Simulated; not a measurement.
Vertical ionisation energy (eV) of eight silicon and germanium compounds: PBE beside CAM-B3LYP, computed with an electronic-structure code for isolated molecules in the bases named; differences from unrounded values. The eight are the first of their class met in an unordered collection, after screening for sound electronic states; none was chosen by its value. Functionals give these values as differences of separate SCF runs (ΔSCF), EOM-CCSD as a root; each molecule has one DFT geometry for both levels.

```csv
molecule,basis,CAM-B3LYP,PBE,difference
"Ge(H)2(F)(Et) (C2H7FGe), SMILES C[CH2][GeH2][F]",def2-SVPD,10.84,10.29,-0.54
"GeH2ClBr, SMILES [Cl][GeH2][Br]",def2-SVPD,11.03,10.36,-0.67
"C2H9ClSi3, SMILES [Si@@H]1(C)C[SiH2][Si@@H]1Cl",def2-SVPD,8.89,8.55,-0.34
"FGeH7Si2, SMILES [GeH3][SiH2][SiH2]F",def2-SVPD,10.12,9.71,-0.41
"N,N-dimethyl-1-methylsilylmethanamine (C₄H₁₃NSi), SMILES C[SiH2]CN(C)C",def2-SVPD,8.13,7.91,-0.22
"C5H8Si, SMILES C#CC(=C)[SiH2]C",def2-SVPD,9.20,8.98,-0.22
"Si(H)2(Br)(Et) (C2H7BrSi), SMILES CC[SiH2]Br",def2-SVPD,10.42,9.80,-0.62
"C4H11NSi, SMILES C/C([SiH3])=N\CC",def2-SVPD,8.86,8.56,-0.31
```

PBE lies below CAM-B3LYP in 8 and above it in 0 of the eight; the mean signed difference is -0.42 and the largest -0.67 eV.
